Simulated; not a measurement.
Reactions of H6N2OSi (`N[SiH](N)O`).

Computed with an electronic-structure code on PBE0-D4/def2-TZVP structures; ΔE is electronic, products minus reactants. CCSD(T)/CBS adds triple-zeta CCSD(T) − MP2 to the extrapolated MP2 energy (def2 sets, frozen cores). This one scheme is used for every species. DFT in def2-TZVPP. B3LYP here is the variant with VWN-RPA as its local correlation; programs differ in this. One conformer a species, not always the lowest.

```json
{"reaction": "`N[SiH](N)O` + CH₃OH → `CO[SiH](N)O` + NH₃", "PBE-D4 (kJ/mol)": "-42", "ωB97X-V (kJ/mol)": "-46", "B3LYP-D4 (kJ/mol)": "-47"}
{"reaction": "`N[SiH](N)O` + `N[SiH](O)O` → `N[Si@H](O)O[Si@@H](N)O` + NH₃", "PBE-D4 (kJ/mol)": "-64", "ωB97X-V (kJ/mol)": "-69", "B3LYP-D4 (kJ/mol)": "-73"}
{"reaction": "`N[SiH](N)O` + `COC(C)=O` → `CO[SiH](N)O` + `CC(N)=O`", "PBE-D4 (kJ/mol)": "-29", "ωB97X-V (kJ/mol)": "-29", "B3LYP-D4 (kJ/mol)": "-34"}
{"reaction": "`N[SiH](N)O` + `OC[SiH2]Cl` → `N[SiH](O)Cl` + `N[SiH2]CO`", "PBE-D4 (kJ/mol)": "4", "ωB97X-V (kJ/mol)": "5", "B3LYP-D4 (kJ/mol)": "6"}
{"reaction": "`N[SiH](N)O` + `N[SiH](F)S` → `N[Si@H](F)S[Si@@H](N)O` + NH₃", "PBE-D4 (kJ/mol)": "-26", "ωB97X-V (kJ/mol)": "-9", "B3LYP-D4 (kJ/mol)": "-15"}
```

(1) Give the CCSD(T)/CBS values in the same order. (Best estimate.)

Largest T1 diagnostic: 0.014, for `CC(N)=O`.

Answers

(1) The calculation gave: -46, -70, -27, 7, -11 kJ/mol.

Wall times of runs on species here (4 to 15 atoms): PBE-D4/def2-TZVPP single point (13 runs), 1.1 to 8 s each on 2 to 4 threads, plus one NVIDIA H100 GPU for 2 of the runs; PBE0-D4/def2-TZVP vibrational analysis (11 runs), 7.5 s to 3.1 min each on 2 to 4 threads. They ran on various AMD EPYC and Arm Neoverse processors (where recorded). Some hosts and some GPUs were shared with other jobs. The program was a development build.
